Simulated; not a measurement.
Cost and result for the atomization energy of C₃H₆SeSi (`CC1=C([SiH3])[Se]1`) (11 atoms, 11 bonds).

```xyz
11

C    -0.317   -0.338    2.060
C    -0.444   -0.523    0.617
C    -0.141   -0.182   -0.578
Si    0.650    0.743   -1.945
Se   -1.439   -1.753   -0.540
H    -1.297   -0.132    2.497
H     0.361    0.488    2.286
H     0.061   -1.254    2.521
H    -0.410    1.345   -2.789
H     1.458   -0.201   -2.754
H     1.519    1.806   -1.376
```

The species carries charge 0 and has multiplicity 1. Correlated methods include outer-core shells of Se, which these sets cover unevenly. Scalar relativity is left out up to krypton. Geometry: relaxed with PBE0-D4/def2-TZVP. Program: an electronic-structure code. All runs use 4 threads of an Intel Xeon Platinum 8488C on a shared host. Times are those of one run each, without the atoms' runs, and a repeat can differ threefold. Electronic energies, without spin–orbit coupling; frozen cores. CCSD(T)/CBS adds CCSD(T) − MP2 in def2-TZVPP to the MP2 limit, and its time is that of the two runs behind it. T1 = 0.011. With those shells the extrapolation isn't a true limit. B3LYP takes the VWN-RPA correlation (the form of Gaussian; ORCA's B3LYP/G).

CCSD(T)/CBS is a level of theory with its own doubt, some kJ/mol a heavy atom from the limit and from the frozen cores, so smaller differences don't rank the functionals.

```csv
level,functions,wall time
PBE-D4/def2-TZVPP (with forces),267,2.1 s
PBE0-D4/def2-TZVPP,267,3.1 s
r2SCAN-D4/def2-TZVPP (with forces),267,3.7 s
B3LYP-D4/def2-TZVPP (with forces),267,4.8 s
B2PLYP/def2-TZVPP,267,6 s
ωB97X-V/def2-TZVPP,267,7 s
ωB97M-V/def2-TZVPP (with forces),267,9.5 s
MP2/def2-QZVPP,510,27 s
CCSD(T)/def2-TZVPP,267,2.5 min
CCSD(T)/CBS(def2),–,2.9 min
```

Q: What atomization energy does each give, and how far from CCSD(T)/CBS? (Estimate.)

A: the program gave:
```csv
level,atomization (kcal/mol),difference from CCSD(T)/CBS,per bond
PBE-D4/def2-TZVPP (with forces),980.4,22.6,2.0
PBE0-D4/def2-TZVPP,963.0,5.2,0.5
r2SCAN-D4/def2-TZVPP (with forces),961.8,4.0,0.4
B3LYP-D4/def2-TZVPP (with forces),957.7,-0.1,0.0
B2PLYP/def2-TZVPP,947.4,-10.4,-1.0
ωB97X-V/def2-TZVPP,958.6,0.8,0.1
ωB97M-V/def2-TZVPP (with forces),956.9,-0.9,-0.1
MP2/def2-QZVPP,964.7,6.9,0.6
CCSD(T)/def2-TZVPP,932.1,-25.7,-2.3
CCSD(T)/CBS(def2),957.8,0.0,0.0
```

From PBE to PBE0 (25 % exact exchange), in def2-TZVPP and without D4, the atomization energy moves by −16.4 kcal/mol: exact exchange takes away binding that semilocal exchange gives to molecules. The D4 term adds +10.5 kcal/mol with B3LYP and +5.5 kcal/mol with PBE0; it sums over pairs of atoms, weighted by their polarisabilities, and B3LYP, whose exchange is more repulsive, gets the larger term. In def2-TZVPP, CCSD(T) changes the Hartree–Fock value by +242.1 kcal/mol (the triples alone add +17.8 kcal/mol) and MP2 changes it by +259.5 kcal/mol; breaking electron pairs costs correlation energy, which Hartree–Fock lacks.

For some Ge, Se and Sn compounds the MP2-based and the directly extrapolated limit differ by 10 to 25 kJ/mol.
